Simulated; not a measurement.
All-electron atom: Bh I in [Rn] 5f14 6d5 7s2 (the NIST ground configuration).

All-electron calculation, Dirac Kohn-Sham, PBE, spin-unpolarised, spherical densities, point nucleus; open shells are shared between the two j in proportion to 2j + 1. Program: a radial shooting solver on a logarithmic mesh with Libxc functionals.

Energy parts (eV):
total: -1139756.86
kinetic: 1575167.87
electron-nucleus: -3109734.59
Hartree: 412290.40
exchange-correlation: -17480.55

Orbitals (lengths in bohr, moments of r in powers of bohr; r(90%) holds 90 % of the orbital's charge):
| orbital | occ. | eigenvalue (eV) | r(90%) |
|---|---|---|---|
| 1s1/2 | 2 | -170166.4 | 0.0201 |
| 2s1/2 | 2 | -33818.53 | 0.0703 |
| 2p1/2 | 2 | -32717.23 | 0.0599 |
| 2p3/2 | 4 | -24296.70 | 0.0767 |
| 3s1/2 | 2 | -8931.748 | 0.171 |
| 3p1/2 | 2 | -8441.129 | 0.164 |
| 3p3/2 | 4 | -6425.517 | 0.195 |
| 3d3/2 | 4 | -5716.622 | 0.173 |
| 3d5/2 | 6 | -5354.483 | 0.181 |
| 4s1/2 | 2 | -2477.535 | 0.356 |
| 4p1/2 | 2 | -2249.177 | 0.355 |
| 4p3/2 | 4 | -1685.688 | 0.412 |
| 4d3/2 | 4 | -1345.871 | 0.411 |
| 4d5/2 | 6 | -1251.049 | 0.426 |
| 4f5/2 | 6 | -803.8592 | 0.412 |
| 4f7/2 | 8 | -776.5284 | 0.419 |
| 5s1/2 | 2 | -607.2114 | 0.699 |
| 5p1/2 | 2 | -509.7754 | 0.721 |
| 5p3/2 | 4 | -354.9542 | 0.840 |
| 5d3/2 | 4 | -217.5161 | 0.918 |
| 5d5/2 | 6 | -195.2008 | 0.957 |
| 6s1/2 | 2 | -97.4708 | 1.49 |
| 6p1/2 | 2 | -65.6441 | 1.64 |
| 6p3/2 | 4 | -37.8874 | 2.03 |
| 5f5/2 | 6 | -37.8295 | 1.26 |
| 5f7/2 | 8 | -33.7500 | 1.30 |
| 7s1/2 | 2 | -7.3801 | 4.23 |
| 6d3/2 | 2 | -5.4565 | 3.28 |
| 6d5/2 | 3 | -3.8207 | 3.67 |

The highest occupied level is 6d5/2 at -3.821 eV. Summed over all electrons, <r^2> = 85.08 bohr^2, which gives a Langevin (diamagnetic) susceptibility term of -67.4 x 10^-6 cm^3/mol. The density falls to 0.001 e/bohr^3 at r = 4.73 bohr.

The calculation behind this took 0.28 s of wall time on one thread (processor not recorded).
